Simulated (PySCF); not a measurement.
Intended: CH$_{3}$Si (SMILES C=[SiH]), doublet (typed; the unrestricted solution is spin-contaminated), at a GFN2-xTB geometry, PySCF with MP2/STO-3G.

Here is a job for PySCF.
```python
from pyscf import gto, scf, mp

mol = gto.M(
    atom='''
C 
Si 1 1.772511
H  1 1.080704 2 120.404025
H  1 1.083595 3 112.471627 2 147.268375
H  2 1.473417 1 118.561034 3 -163.441648
''',
    basis='sto-3g',
    spin=1,
    verbose=5,
)

mf = scf.UHF(mol)
mf.max_cycle = 2
mf.kernel()

pt = mp.MP2(mf)
pt.kernel()
print('E(MP2) = %.10f' % pt.e_tot)
mf.analyze()
```

The end of the log (population analysis only):

```
spin_pop of  1 Si 1s        0.00000
spin_pop of  1 Si 2s        0.00000
spin_pop of  1 Si 3s        0.08770
spin_pop of  1 Si 2px       0.00003
spin_pop of  1 Si 2py      -0.00001
spin_pop of  1 Si 2pz       0.00005
spin_pop of  1 Si 3px       0.12547
spin_pop of  1 Si 3py       0.03197
spin_pop of  1 Si 3pz       0.27835
spin_pop of  2 H 1s       -0.00508
spin_pop of  3 H 1s        0.00957
spin_pop of  4 H 1s        0.07254
 ** Mulliken Spin Density (per atom)  **
spin density of  0 C =      0.39941
spin density of  1 Si =      0.52356
spin density of  2 H =     -0.00508
spin density of  3 H =      0.00957
spin density of  4 H =      0.07254
 ** Mulliken pop alpha/beta on meta-lowdin orthogonal AOs **
 ** Mulliken pop       alpha | beta **
pop of  0 C 1s        0.99989 | 0.99990
pop of  0 C 2s        0.57947 | 0.56926
pop of  0 C 2px       0.52860 | 0.42664
pop of  0 C 2py       0.65448 | 0.41005
pop of  0 C 2pz       0.50708 | 0.46426
pop of  1 Si 1s        1.00000 | 1.00000
pop of  1 Si 2s        0.99996 | 0.99996
pop of  1 Si 3s        0.80496 | 0.71726
pop of  1 Si 2px       0.99949 | 0.99946
pop of  1 Si 2py       0.99973 | 0.99973
pop of  1 Si 2pz       0.99960 | 0.99955
pop of  1 Si 3px       0.46388 | 0.33841
pop of  1 Si 3py       0.30801 | 0.27604
pop of  1 Si 3pz       0.54096 | 0.26262
pop of  2 H 1s        0.49801 | 0.50309
pop of  3 H 1s        0.50487 | 0.49530
pop of  4 H 1s        0.61098 | 0.53845
In total            12.00000 | 11.00000
 ** Mulliken atomic charges   ( Nelec_alpha | Nelec_beta ) **
charge of  0C =     -0.13966  (     3.26953      2.87012 )
charge of  1Si =      0.29036  (     7.11660      6.59304 )
charge of  2H =     -0.00111  (     0.49801      0.50309 )
charge of  3H =     -0.00017  (     0.50487      0.49530 )
charge of  4H =     -0.14943  (     0.61098      0.53845 )
Dipole moment(X, Y, Z, Debye):  0.02125,  0.01794,  0.05450
```

Problem. Diagnose this run.

Solution. The correlated step ran on an unconverged SCF. `mf.max_cycle = 2` stops the SCF after 2 cycles, where it needs 17; the script carries on and prints populations all the same. Mend: converge the SCF first.
```diff
 mf = scf.UHF(mol)
-mf.max_cycle = 2
 mf.kernel()
```
In the mended run the SCF converges to -324.61627 Eh, and the MP2 total energy is -324.68252 Eh.
